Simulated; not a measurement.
Consider the ligand exchange at the Si–C bond: `B[SiH2]CCl` + ethanol → `B[SiH2]OCC` + `CCl`.

Computed with an electronic-structure code on PBE0-D4/def2-TZVP structures; ΔE is electronic, products minus reactants. CCSD(T)/CBS adds triple-zeta CCSD(T) − MP2 to the extrapolated MP2 energy (def2 sets, frozen cores). This one scheme is used for every species. Functionals use def2-TZVPP. One conformer a species, not always the lowest. Close contacts that the SMILES don't draw, and that count in the energies: Cl···B 2.22 Å in `B[SiH2]CCl`.

`B[SiH2]CCl`:

Cartesian coordinates in Å:
```
B -1.291 -0.845 0.043
Si 0.628 -0.543 0.584
C 0.692 1.059 -0.467
Cl -1.108 1.258 -0.660
H -1.498 -1.402 -0.997
H -2.191 -0.788 0.829
H 0.903 -0.171 2.001
H 1.703 -1.484 0.159
H 1.091 0.942 -1.473
H 1.071 1.975 -0.020
```

`CCO`:

Cartesian coordinates in Å:
```
C -0.675 -0.065 0.612
C 0.313 -0.317 -0.506
O 0.899 0.870 -1.000
H -1.143 -0.998 0.934
H -1.458 0.622 0.285
H -0.179 0.374 1.484
H -0.192 -0.771 -1.362
H 1.087 -1.025 -0.176
H 1.347 1.309 -0.272
```

`B[SiH2]OCC`:

```xyz
14

B    -1.331    2.300   -0.084
Si   -0.149    1.246    1.147
O     0.045   -0.348    0.771
C     0.605   -0.767   -0.458
C     0.514   -2.268   -0.565
H    -1.761    1.892   -1.123
H    -1.619    3.423    0.218
H    -0.684    1.262    2.534
H     1.179    1.945    1.147
H     1.654   -0.444   -0.517
H     0.072   -0.295   -1.296
H     1.051   -2.742    0.260
H     0.950   -2.611   -1.506
H    -0.528   -2.592   -0.527
```

`CCl`:

```xyz
5

C    -0.106   -0.097   -0.025
Cl    1.184    1.082    0.275
H     0.050   -0.956    0.623
H    -0.065   -0.399   -1.069
H    -1.063    0.371    0.195
```

Q: Is it downhill or uphill in electronic energy at CCSD(T)/CBS, and by how much? (An estimate is asked.)

A: The calculation gave: Downhill: ΔE = -93.6 kJ/mol.

Q: What do these levels give: PBE-QIDH, r2SCANh, CCSD/def2-SVP, HF/def2-TZVPP, SCS-MP2/def2-TZVPP, CCSD(T)/def2-TZVPP? (Estimate.)

A: the program gave: PBE-QIDH -87.0, r2SCANh -89.3, CCSD/def2-SVP -97.0, HF/def2-TZVPP -147.4, SCS-MP2/def2-TZVPP -102.5, CCSD(T)/def2-TZVPP -94.2 kJ/mol.

Largest T1 diagnostic among the species: 0.011.

Leaving LDA and LC-ωPBE aside and taking each functional with its dispersion term where it has one, the values, not all of them listed here, spread over 42.9 kJ/mol, from BHLYP-D4 to PBE-D4. LDA lies +17.9 kJ/mol from PBE without D4. From BLYP to BHLYP (50 % exact exchange), in def2-TZVPP and without D4, ΔE moves by −15.6 kJ/mol. The D4 term adds +4.6 kJ/mol with B3LYP and +1.8 kJ/mol with PBE0; it sums over pairs of atoms, weighted by their polarisabilities, and B3LYP, whose exchange is more repulsive, gets the larger term.

B3LYP here is the variant with VWN-RPA as its local correlation; programs differ in this.

Wall times of runs on species here (5 to 14 atoms): PBE-D4/def2-TZVPP single point (4 runs), 1.4 to 3.6 s each; CCSD(T)/def2-SVP single point (4 runs), 0.45 to 9 s each; BHLYP-D4/def2-TZVPP single point (4 runs), 1.3 to 4 s each; LC-wPBE/def2-TZVPP single point (2 runs), 3.5 to 3.6 s each; CCSD(T)/def2-TZVPP single point (4 runs), 3 s to 5.1 min each; PBE0-D4/def2-TZVP vibrational analysis (4 runs), 16 s to 3.8 min each. They ran on 2 to 4 threads of Arm Neoverse V2 (where recorded). Some hosts were shared with other jobs. The program was a development build.
